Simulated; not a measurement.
Consider the isomerisation: `C[Se]C=N` → `CC(=N)[SeH]`.

Gas-phase electronic energies from the program, PBE0-D4/def2-TZVP geometries. CCSD(T)/CBS adds triple-zeta CCSD(T) − MP2 to the extrapolated MP2 energy (def2 sets, frozen cores). Functionals use def2-TZVPP. For Se outer-core shells are correlated without core-valence functions, which leaves a few kJ/mol of doubt a bond. Scalar relativity is left out up to krypton. Each species was taken in one conformer, which may not be the lowest.

`C[Se]C=N`:

Cartesian coordinates in Å:
```
C -0.434 -1.484 -0.557
Se 0.728 -0.761 0.823
C 0.380 1.071 0.480
N 0.938 1.974 1.156
H -0.360 -2.568 -0.483
H -0.099 -1.171 -1.544
H -1.466 -1.186 -0.384
H -0.332 1.227 -0.340
H 0.645 2.899 0.849
```

`CC(=N)[SeH]`:

Cartesian coordinates in Å:
```
C 0.911 0.486 -0.167
C -0.269 -0.428 -0.190
N -0.329 -1.407 -0.977
Se -1.692 -0.015 1.061
H 1.376 0.487 0.821
H 0.607 1.511 -0.392
H 1.634 0.148 -0.910
H -1.186 -1.951 -0.893
H -1.052 1.169 1.646
```

| level | ΔE (eV) |
| --- | --- |
| PBE0-D4 | -0.30 |
| r2SCANh-D4 | -0.32 |

What does CCSD(T)/CBS give? (Best estimate.)

The calculation gave: -0.29 eV. The listed levels differ from it by -0.01, -0.03 eV.

Largest T1 diagnostic among the species: 0.012.

From BLYP to BHLYP (50 % exact exchange), in def2-TZVPP and without D4, ΔE moves by −0.04 eV. At CCSD(T), def2-SVP lies −0.14 eV from the extrapolated value and def2-TZVPP +0.01 eV. Leaving LDA and LC-ωPBE aside and taking each functional with its dispersion term where it has one, the values, not all of them listed here, spread over 0.06 eV, from B97M-V to BLYP-D4. LDA lies −0.11 eV from PBE without D4.

CCSD(T)/CBS has its own doubt, a few kJ/mol and more with outer-core shells, so smaller differences from it don't rank the levels.

Wall times of runs on species here (9 atoms): BLYP-D4/def2-TZVPP single point (2 runs), 1.4 to 1.6 s each; PBE0-D4/def2-TZVPP single point (2 runs), 2.1 to 2.2 s each; r2SCANh-D4/def2-TZVPP single point (2 runs), 3.9 to 4 s each; B97M-V/def2-TZVPP single point (2 runs), 6.5 to 7 s each; PBE0-D4/def2-TZVP relaxation (2 runs), 16 to 17 s each; CCSD(T)/def2-TZVPP single point (2 runs), 86 to 94 s each. They ran on 4 threads of Arm Neoverse V2. The hosts were shared, so the times are rough. The program was a development build.
